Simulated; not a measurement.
Start from `[SiH3]OCI` and change one element to get `FCO[SiH3]`.

PBE0-D4/def2-TZVP geometries, multiplicity 1. Each molecule was computed in one conformer, which needn't be the lowest.

Elements past krypton have def2 core potentials.

| property | `[SiH3]OCI` |
| --- | --- |
| HOMO–LUMO gap (ωB97M-V/def2-TZVPP) / eV | 10.43 |
| HOMO energy (PBE0/def2-TZVPP) / eV | -7.33 |
| LUMO energy (B3LYP/def2-TZVPP) / eV | -1.26 |
| HOMO–LUMO gap (B3LYP/def2-TZVPP) / eV | 5.83 |
| size of the dipole moment (B3LYP/def2-TZVPP) / D | 1.60 |
| LUMO energy (ωB97M-V/def2-TZVPP) / eV | 0.91 |

Question: Give the same properties after the change, and the shifts. (Best estimate.)

Answer: Computed: 
```csv
property,`FCO[SiH3]`,shift
HOMO–LUMO gap (ωB97M-V/def2-TZVPP) / eV,13.09,2.66
HOMO energy (PBE0/def2-TZVPP) / eV,-8.83,-1.50
LUMO energy (B3LYP/def2-TZVPP) / eV,-0.02,1.24
HOMO–LUMO gap (B3LYP/def2-TZVPP) / eV,8.60,2.77
size of the dipole moment (B3LYP/def2-TZVPP) / D,1.32,-0.28
LUMO energy (ωB97M-V/def2-TZVPP) / eV,1.89,0.98
```

With PBE0 the HOMO falls by 1.50 eV and the LUMO rises by 1.21 eV, so the gap widens by about 2.71 eV. PBE moves the HOMO by -1.10 eV and ωB97M-V by -1.68 eV. Dipoles are sizes alone; their direction can turn.

B3LYP here is the variant with VWN-RPA as its local correlation; programs differ in this.

Spin–orbit coupling is left out; it splits and shifts lone-pair levels of the heavy atoms by tenths of an eV.

Positive LUMOs are unbound, so they and the gaps depend on the basis.

Wall-clock times of runs on species here (9 atoms): PBE0-D4/def2-TZVPP single point (2 runs), 2.7 to 3.3 s each on 2 to 4 threads; B97M-V/def2-TZVPP single point, 11 s on 2 threads; wB97M-V/def2-TZVPP single point (2 runs), 10 to 13 s each on 2 to 4 threads; PBE0-D4/def2-TZVP relaxation (2 runs), 28 to 45 s each on 2 to 4 threads; PBE0-D4/def2-TZVP vibrational analysis, 2 min on 2 threads. The processor was Arm Neoverse V1. The hosts were shared with other jobs. The program was a development build.
